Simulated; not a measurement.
## Ligand exchange: C3H8AlCl + C3H8S → C3H9AlS + C3H7Cl

Species: C3H8AlCl `C[CH](C)[AlH][Cl]`, singlet; C3H8S (2-propanethiol) `CC(C)S`, singlet; C3H9AlS `C[CH](C)[AlH][SH]`, singlet; C3H7Cl (2-chloropropane) `CC(C)Cl`, singlet. The partners trade Cl for SH: Al–Cl and C–SH bonds give way to Al–SH and C–Cl.

Shapes, held fixed at every level: PBE0-D4/def2-TZVP. Flexible molecules stand in one conformer, not always the lowest. Programs: an electronic-structure code. Electronic energies: no zero-point or thermal term.

| level | kind | ΔE (kJ/mol) | less CCSD(T)/CBS estimate |
| --- | --- | --- | --- |
| HF/def2-SVP | Hartree–Fock | +61.6 | +10.2 |
| SPW92/def2-TZVPP | LDA | +43.6 | -7.8 |
| wB97M-V/def2-TZVPP | range-separated hybrid | +51.8 | +0.4 |
| MP2/def2-SVP | perturbation theory | +60.9 | +9.5 |
| MP2/def2-TZVPP | perturbation theory | +53.4 | +2.0 |
| CCSD(T)/def2-TZVPP | coupled cluster or CI | +50.7 | -0.7 |
| CCSD/def2-TZVPP | coupled cluster or CI | +52.3 | +0.9 |
| CCSD(T)/CBS estimate | coupled cluster or CI | +51.4 | 0.0 |

The highest level, CCSD(T)/CBS estimate, gives ΔE = +51.4 kJ/mol; the levels span +43.6 to +61.6. The column of differences is taken from that level and isn't an error. No measured value is set beside it here. The CBS estimate extrapolates MP2 from def2-TZVPP and def2-QZVPP and adds CCSD(T) − MP2 in the triple-zeta set, cores frozen.

Time and hardware: 19 of the runs behind this (inputs of 11 to 14 atoms) needed 0.85 s to 15 min of wall time each (median 13 s), on 2 to 4 threads of Arm Neoverse V1 (where recorded). For example: CCSD(T)/def2-SVP single point (4 runs), 2.4 to 8.5 s each; CCSD(T)/def2-TZVPP single point (4 runs), 59 s to 15 min each. This isn't a like-for-like benchmark. Some hosts were shared with other jobs. The program was a development build.
